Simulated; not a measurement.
## Nudged elastic band run: CH7BClN

Input file:

```yaml
crystal:
  periodic: [false, false, false]
  atoms:
    - { symbol: B, position_ang: [0.086625, -0.289209, 0.108032] }
    - { symbol: H, position_ang: [0.402946, 0.575917, 0.900122] }
    - { symbol: H, position_ang: [0.999567, -0.799436, -0.510134] }
    - { symbol: Cl, position_ang: [-1.314862, 0.254681, -1.014699] }
    - { symbol: "N", position_ang: [-0.584863, -1.487663, 0.992471] }
    - { symbol: H, position_ang: [-0.937311, -2.202679, 0.338962] }
    - { symbol: C, position_ang: [0.339253, -2.095287, 1.986967] }
    - { symbol: H, position_ang: [1.204934, -2.502071, 1.44487] }
    - { symbol: H, position_ang: [0.686968, -1.298716, 2.6603] }
    - { symbol: H, position_ang: [-0.157788, -2.891353, 2.563146] }
    - { symbol: H, position_ang: [-1.420469, -1.104987, 1.459262] }
basis:
  gaussian: { orbitals: "6-31G*" }
hamiltonian:
  xc: pbe
  dispersion: d4
neb:
  order_check: false
  images: 7
  f_tol: 0.05
  max_iterations: 60
  final_atoms:
    - { symbol: B, position_ang: [0.283485, -0.83488151, -0.44461011] }
    - { symbol: H, position_ang: [-1.67691193, 0.47519116, 2.78469348] }
    - { symbol: H, position_ang: [1.41560566, -0.43289129, -0.42464916] }
    - { symbol: Cl, position_ang: [-0.80231618, -0.31810809, -1.76680901] }
    - { symbol: "N", position_ang: [-0.20167627, -1.69239431, 0.54431298] }
    - { symbol: H, position_ang: [-1.16954027, -2.01784633, 0.49114299] }
    - { symbol: C, position_ang: [0.55499041, -2.20959267, 1.67754054] }
    - { symbol: H, position_ang: [0.61100736, -3.31309499, 1.65350253] }
    - { symbol: H, position_ang: [1.57900105, -1.80912367, 1.63650609] }
    - { symbol: H, position_ang: [0.09984279, -1.90357464, 2.63711086] }
    - { symbol: H, position_ang: [-1.38848762, 0.21551335, 2.14055782] }
  initial_path:
    images:
      - { positions_ang: [[0.086625, -0.289209, 0.108032], [0.402946, 0.575917, 0.900122], [0.999567, -0.799436, -0.510134], [-1.314862, 0.254681, -1.014699], [-0.584863, -1.487663, 0.992471], [-0.937311, -2.202679, 0.338962], [0.339253, -2.095287, 1.986967], [1.204934, -2.502071, 1.44487], [0.686968, -1.298716, 2.6603], [-0.157788, -2.891353, 2.563146], [-1.420469, -1.104987, 1.459262]] }
      - { positions_ang: [[0.0468091, -0.2199324, 0.07675652], [0.28176475, 0.43413428, 1.05578182], [0.9895182, -0.58854614, -0.53429348], [-1.40483637, 0.15970552, -0.99981113], [-0.48967918, -1.55450274, 0.89164255], [-0.84536521, -2.2804822, 0.24062432], [0.30392031, -2.09332304, 1.981101], [0.97839959, -2.67362649, 1.59966373], [0.80801761, -1.37526736, 2.54316493], [-0.26133696, -2.59866035, 2.59081831], [-1.10221183, -1.05030209, 1.48385042]] }
      - { positions_ang: [[0.0069932, -0.15065579, 0.04548104], [0.1605835, 0.29235156, 1.21144163], [0.9794694, -0.37765627, -0.55845295], [-1.49481074, 0.06473004, -0.98492325], [-0.39449536, -1.62134248, 0.79081411], [-0.75341941, -2.35828539, 0.14228665], [0.26858762, -2.09135908, 1.975235], [0.75186517, -2.84518198, 1.75445746], [0.92906722, -1.45181872, 2.42602986], [-0.36488592, -2.3059677, 2.61849062], [-0.78395467, -0.99561719, 1.50843884]] }
      - { positions_ang: [[-0.0328227, -0.08137919, 0.01420555], [0.03940225, 0.15056884, 1.36710145], [0.9694206, -0.16676641, -0.58261243], [-1.58478511, -0.03024545, -0.97003538], [-0.29931154, -1.68818222, 0.68998566], [-0.66147362, -2.43608859, 0.04394897], [0.23325492, -2.08939513, 1.96936899], [0.52533076, -3.01673747, 1.9092512], [1.05011682, -1.52837007, 2.30889479], [-0.46843488, -2.01327504, 2.64616293], [-0.4656975, -0.94093228, 1.53302727]] }
      - { positions_ang: [[-0.0726386, -0.01210259, -0.01706993], [-0.08177899, 0.00878612, 1.52276127], [0.9593718, 0.04412346, -0.60677191], [-1.67475949, -0.12522093, -0.95514751], [-0.20412772, -1.75502195, 0.58915722], [-0.56952783, -2.51389178, -0.0543887], [0.19792223, -2.08743117, 1.96350299], [0.29879634, -3.18829295, 2.06404493], [1.17116643, -1.60492143, 2.19175972], [-0.57198384, -1.72058239, 2.67383524], [-0.14744033, -0.88624738, 1.55761569]] }
      - { positions_ang: [[0.0163923, -0.21779732, -0.12395497], [-0.48056223, 0.12538738, 1.83824432], [1.07343026, -0.07513023, -0.56124122], [-1.45664866, -0.17344272, -1.15806288], [-0.20351486, -1.73936504, 0.57794616], [-0.71953094, -2.38988042, 0.08199422], [0.28718928, -2.11797154, 1.89201238], [0.3768491, -3.21949346, 1.96140933], [1.27312509, -1.65597199, 2.05294631], [-0.40402718, -1.76633046, 2.66465414], [-0.45770216, -0.6108072, 1.70335122]] }
      - { positions_ang: [[0.1054232, -0.42349205, -0.23084002], [-0.87934546, 0.24198864, 2.15372737], [1.18748873, -0.19438392, -0.51571054], [-1.23853783, -0.22166451, -1.36097826], [-0.202902, -1.72370813, 0.5667351], [-0.86953405, -2.26586906, 0.21837714], [0.37645632, -2.14851192, 1.82052177], [0.45490185, -3.25069397, 1.85877373], [1.37508374, -1.70702255, 1.91413291], [-0.23607053, -1.81207852, 2.65547305], [-0.76796398, -0.33536701, 1.84908675]] }
      - { positions_ang: [[0.1944541, -0.62918678, -0.33772506], [-1.2781287, 0.3585899, 2.46921042], [1.30154719, -0.31363761, -0.47017985], [-1.020427, -0.2698863, -1.56389364], [-0.20228914, -1.70805122, 0.55552404], [-1.01953716, -2.14185769, 0.35476006], [0.46572336, -2.1790523, 1.74903116], [0.5329546, -3.28189448, 1.75613813], [1.4770424, -1.75807311, 1.7753195], [-0.06811387, -1.85782658, 2.64629195], [-1.0782258, -0.05992683, 1.99482228]] }
      - { positions_ang: [[0.283485, -0.83488151, -0.44461011], [-1.67691193, 0.47519116, 2.78469348], [1.41560566, -0.43289129, -0.42464916], [-0.80231618, -0.31810809, -1.76680901], [-0.20167627, -1.69239431, 0.54431298], [-1.16954027, -2.01784633, 0.49114299], [0.55499041, -2.20959267, 1.67754054], [0.61100736, -3.31309499, 1.65350253], [1.57900105, -1.80912367, 1.63650609], [0.09984279, -1.90357464, 2.63711086], [-1.38848762, 0.21551335, 2.14055782]] }
```

Command:

```bash
$ dft run input.yaml --threads 1 --pin off --max-ram 2048MiB --backend cpu --events-out ev --progress --plain --runs-dir out
```

Output, in part (warnings, iteration lines, the closing report on the highest movable image, with atoms numbered from 0):

```
NEB end point (image 0): max|allowed force component| = 1.873e-2 eV/Å (the criterion of neb.relax_end_points is 1.000e-2)
NEB end point (image 8): max|allowed force component| = 1.617e-2 eV/Å (the criterion of neb.relax_end_points is 1.000e-2)
NEB iter   1: max|band force component| = 8.958e0 eV/Å  barrier→ = 6.1670 eV  barrier← = 6.0303 eV  Δτ_max = 0.2000 Å  (246 SCF iters)
NEB iter   2: max|band force component| = 4.247e0 eV/Å  barrier→ = 4.1516 eV  barrier← = 4.0148 eV  Δτ_max = 0.2000 Å  (228 SCF iters)
NEB iter   3: max|band force component| = 2.083e0 eV/Å  barrier→ = 3.0482 eV  barrier← = 2.9115 eV  Δτ_max = 0.1993 Å  (221 SCF iters)
NEB iter   4: max|band force component| = 1.595e0 eV/Å  barrier→ = 2.7020 eV  barrier← = 2.5653 eV  Δτ_max = 0.1948 Å  (195 SCF iters)
NEB iter   5: max|band force component| = 9.437e-1 eV/Å  barrier→ = 2.4681 eV  barrier← = 2.3314 eV  Δτ_max = 0.1990 Å  (199 SCF iters)
NEB iter   6: max|band force component| = 6.446e-1 eV/Å  barrier→ = 2.6495 eV  barrier← = 2.5128 eV  Δτ_max = 0.1989 Å  (194 SCF iters)
NEB iter   7: max|band force component| = 9.293e-1 eV/Å  barrier→ = 2.6572 eV  barrier← = 2.5205 eV  Δτ_max = 0.1003 Å  (204 SCF iters)
NEB iter   8: max|band force component| = 7.331e-1 eV/Å  barrier→ = 2.3803 eV  barrier← = 2.2435 eV  Δτ_max = 0.1000 Å  (197 SCF iters)
NEB iter   9: max|band force component| = 5.352e-1 eV/Å  barrier→ = 2.2378 eV  barrier← = 2.1010 eV  Δτ_max = 0.2000 Å  (198 SCF iters)
NEB iter  10: max|band force component| = 1.887e0 eV/Å  barrier→ = 1.6798 eV  barrier← = 1.5431 eV  Δτ_max = 0.0996 Å  (200 SCF iters)
NEB iter  11: max|band force component| = 1.474e0 eV/Å  barrier→ = 1.3029 eV  barrier← = 1.1662 eV  Δτ_max = 0.0986 Å  (200 SCF iters)
NEB iter  12: max|band force component| = 9.121e-1 eV/Å  barrier→ = 1.1747 eV  barrier← = 1.0379 eV  Δτ_max = 0.2000 Å  (198 SCF iters)
NEB iter  13: max|band force component| = 9.812e-1 eV/Å  barrier→ = 1.2734 eV  barrier← = 1.1367 eV  Δτ_max = 0.1001 Å  (198 SCF iters)
NEB iter  14: max|band force component| = 6.817e-1 eV/Å  barrier→ = 1.3361 eV  barrier← = 1.1994 eV  Δτ_max = 0.1001 Å  (197 SCF iters)
NEB iter  15: max|band force component| = 1.626e0 eV/Å  barrier→ = 1.4060 eV  barrier← = 1.2693 eV  CI = image 5  Δτ_max = 0.1988 Å  (193 SCF iters)
NEB iter  16: max|band force component| = 1.704e0 eV/Å  barrier→ = 1.6800 eV  barrier← = 1.5433 eV  CI = image 5  Δτ_max = 0.1989 Å  (199 SCF iters)
NEB iter  17: max|band force component| = 1.465e0 eV/Å  barrier→ = 2.0464 eV  barrier← = 1.9097 eV  CI = image 5  Δτ_max = 0.1976 Å  (200 SCF iters)
NEB iter  18: max|band force component| = 1.262e0 eV/Å  barrier→ = 2.1432 eV  barrier← = 2.0064 eV  CI = image 5  Δτ_max = 0.1996 Å  (204 SCF iters)
NEB iter  19: max|band force component| = 6.958e-1 eV/Å  barrier→ = 2.0590 eV  barrier← = 1.9223 eV  CI = image 5  Δτ_max = 0.1982 Å  (198 SCF iters)
NEB iter  20: max|band force component| = 8.449e-1 eV/Å  barrier→ = 1.9724 eV  barrier← = 1.8356 eV  CI = image 5  Δτ_max = 0.0997 Å  (193 SCF iters)
NEB iter  21: max|band force component| = 4.361e-1 eV/Å  barrier→ = 1.9361 eV  barrier← = 1.7993 eV  CI = image 5  Δτ_max = 0.1001 Å  (197 SCF iters)
NEB iter  22: max|band force component| = 3.246e-1 eV/Å  barrier→ = 1.9055 eV  barrier← = 1.7688 eV  CI = image 5  Δτ_max = 0.1004 Å  (197 SCF iters)
NEB iter  23: max|band force component| = 2.042e-1 eV/Å  barrier→ = 1.8829 eV  barrier← = 1.7461 eV  CI = image 5  Δτ_max = 0.1005 Å  (193 SCF iters)
NEB iter  24: max|band force component| = 1.627e-1 eV/Å  barrier→ = 1.8714 eV  barrier← = 1.7347 eV  CI = image 5  Δτ_max = 0.1003 Å  (198 SCF iters)
NEB iter  25: max|band force component| = 1.167e-1 eV/Å  barrier→ = 1.8621 eV  barrier← = 1.7254 eV  CI = image 5  Δτ_max = 0.1003 Å  (193 SCF iters)
NEB iter  26: max|band force component| = 1.940e-1 eV/Å  barrier→ = 1.8551 eV  barrier← = 1.7183 eV  CI = image 5  Δτ_max = 0.0501 Å  (197 SCF iters)
NEB iter  27: max|band force component| = 1.565e-1 eV/Å  barrier→ = 1.8523 eV  barrier← = 1.7156 eV  CI = image 5  Δτ_max = 0.0501 Å  (199 SCF iters)
NEB iter  28: max|band force component| = 8.050e-2 eV/Å  barrier→ = 1.8503 eV  barrier← = 1.7136 eV  CI = image 5  Δτ_max = 0.1002 Å  (200 SCF iters)
NEB iter  29: max|band force component| = 7.401e-2 eV/Å  barrier→ = 1.8488 eV  barrier← = 1.7121 eV  CI = image 5  Δτ_max = 0.1002 Å  (193 SCF iters)
NEB iter  30: max|band force component| = 7.252e-2 eV/Å  barrier→ = 1.8485 eV  barrier← = 1.7118 eV  CI = image 5  Δτ_max = 0.1002 Å  (194 SCF iters)
NEB iter  31: max|band force component| = 1.584e-1 eV/Å  barrier→ = 1.8484 eV  barrier← = 1.7117 eV  CI = image 5  Δτ_max = 0.0500 Å  (197 SCF iters)
NEB iter  32: max|band force component| = 2.869e-1 eV/Å  barrier→ = 1.8484 eV  barrier← = 1.7116 eV  CI = image 5  Δτ_max = 0.0250 Å  (201 SCF iters)
NEB iter  33: max|band force component| = 1.011e-1 eV/Å  barrier→ = 1.8484 eV  barrier← = 1.7116 eV  CI = image 5  Δτ_max = 0.0500 Å  (196 SCF iters)
NEB iter  34: max|band force component| = 1.052e-1 eV/Å  barrier→ = 1.8484 eV  barrier← = 1.7116 eV  CI = image 5  Δτ_max = 0.0500 Å  (194 SCF iters)
NEB iter  35: max|band force component| = 1.043e-1 eV/Å  barrier→ = 1.8484 eV  barrier← = 1.7116 eV  CI = image 5  Δτ_max = 0.1001 Å  (185 SCF iters)
NEB iter  36: max|band force component| = 9.761e-2 eV/Å  barrier→ = 1.8484 eV  barrier← = 1.7116 eV  CI = image 5  Δτ_max = 0.2000 Å  (188 SCF iters)
NEB iter  37: max|band force component| = 1.022e-1 eV/Å  barrier→ = 1.8484 eV  barrier← = 1.7116 eV  CI = image 5  Δτ_max = 0.0994 Å  (189 SCF iters)
NEB iter  38: max|band force component| = 8.876e-2 eV/Å  barrier→ = 1.8484 eV  barrier← = 1.7116 eV  CI = image 5  Δτ_max = 0.0475 Å  (190 SCF iters)
NEB iter  39: max|band force component| = 8.425e-2 eV/Å  barrier→ = 1.8484 eV  barrier← = 1.7116 eV  CI = image 5  Δτ_max = 0.0165 Å  (173 SCF iters)
NEB iter  40: max|band force component| = 2.721e-2 eV/Å  barrier→ = 1.8484 eV  barrier← = 1.7116 eV  CI = image 5  Δτ_max = 0.0000 Å  (360 SCF iters)
Total energy: -15829.52432966 eV, -581.7242894781 hartree
Atom 0 at    -0.175134    -0.274293     0.335564 Å, force     0.000056    -0.000006    -0.000044 eV/Å
Atom 1 at    -1.261440     0.461675     0.842934 Å, force    -0.000020     0.000025    -0.000001 eV/Å
Atom 2 at     0.760394     0.312112     0.815784 Å, force    -0.000007     0.000006     0.000001 eV/Å
Atom 3 at    -0.373454    -0.190410    -1.477151 Å, force    -0.000001    -0.000000     0.000005 eV/Å
Atom 4 at    -0.473978    -1.625908     1.022703 Å, force    -0.000043     0.000021     0.000008 eV/Å
Atom 5 at    -1.064009    -2.245488     0.461158 Å, force     0.000003    -0.000005    -0.000006 eV/Å
Atom 6 at     0.573771    -2.330164     1.761344 Å, force     0.000005    -0.000004     0.000004 eV/Å
Atom 7 at     0.142293    -3.150507     2.359301 Å, force     0.000003    -0.000001     0.000001 eV/Å
Atom 8 at     1.350040    -2.749191     1.090983 Å, force     0.000001     0.000001    -0.000000 eV/Å
Atom 9 at     1.064040    -1.625594     2.450429 Å, force     0.000003    -0.000002     0.000002 eV/Å
Atom 10 at    -1.237523    -0.423034     1.266251 Å, force    -0.000000    -0.000036     0.000030 eV/Å
Dipole moment:    -0.114794    -0.405125     0.542364 e Å
```

It converged. The profile has 3 maxima (images 1, 3, 5) with wells between them (images 2, 4): this band takes more than one step, which may be the mechanism or a detour left from its start path. Neighbouring images differ by up to 1.8 eV, so the band resolves the path poorly. A vibrational analysis at the climbing image gives one clearly imaginary mode, 1221i cm⁻¹: a first-order saddle point. The orbitals stay closed-shell, which can raise the energy where a bond breaks towards radicals; this wasn't checked here.

Final band (atoms are numbered from 1 in the order of the input):

```csv
image,path coordinate (Å),energy (eV),B1–H2 (Å),N5–H11 (Å),H2–H11 (Å)
0,0.00,0.00,1.21,1.03,2.54
1,1.71,0.10,1.21,1.03,2.55
2,3.42,0.00,1.21,1.03,2.50
3,5.14,0.10,1.21,1.03,2.35
4,6.85,0.00,1.21,1.03,2.43
5,8.56,1.85,1.41,1.45,0.98
6,10.16,0.25,2.77,2.63,0.75
7,11.75,0.21,3.60,2.79,0.75
8,13.35,0.14,4.00,2.76,0.75
```

The run took 13 min on 1 thread of Arm Neoverse V1, with other jobs on the host, peak memory 0.12 GiB.
